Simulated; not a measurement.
All-electron atom: Pd5+ in [Kr] 4d4 5s1 (not the ground configuration).

Calculated with a radial shooting solver on a logarithmic mesh with Libxc functionals: scalar-relativistic Kohn-Sham, r2SCAN, spin-polarised, spherical densities, finite nucleus; open shells are filled with parallel spins first (spin-orbit coupling, left out, can overturn this in heavy ions); meta-GGA in the generalised Kohn-Sham scheme; Fermi nuclear charge, rms radius 4.5318 fm.

Energy parts (hartree):
total: -5039.33526
kinetic: 5227.72067
electron-nucleus: -12049.40180
Hartree: 1923.88080
exchange-correlation: -141.53494

Orbitals (lengths in bohr, moments of r in powers of bohr; r(90%) holds 90 % of the orbital's charge):
orbital  occ.  eigenvalue (hartree)  r(90%)
1s up       1             -893.0475  0.0571
1s down     1             -893.0461  0.0571
2s up       1             -133.6808   0.214
2s down     1             -133.6289   0.214
2p up       3             -120.0788   0.196
2p down     3             -120.0401   0.196
3s up       1             -26.91940   0.557
3s down     1             -26.90350   0.557
3p up       3             -22.41553   0.569
3p down     3             -22.39364   0.568
3d up       5             -15.29228   0.565
3d down     5             -15.24987   0.565
4s up       1              -6.32714    1.33
4s down     1              -6.12819    1.33
4p up       3              -4.98650    1.45
4p down     3              -4.77806    1.44
4d up       4              -2.99022    1.77
4d down     0              -2.76098    1.76
5s up       1              -2.11215    2.91
5s down     0              -1.85893    3.06

The highest occupied level is 5s up at -57.475 eV. The configuration is held as typed, so some empty levels lie below it. The electron density at the nucleus is 1.36e+05 e/bohr^3 (large components only). The spin density at the nucleus is 48.09 e/bohr^3 (1s 0.42, 2s -2.74, 3s 2.27, 4s -3.81, 5s 51.95). The density falls to 0.001 e/bohr^3 at r = 3.22 bohr. Summed over all electrons, <r^2> = 22.77 bohr^2, which gives a Langevin (diamagnetic) susceptibility term of -18 x 10^-6 cm^3/mol.

The calculation behind this needed 0.18 s on one thread (processor not recorded).
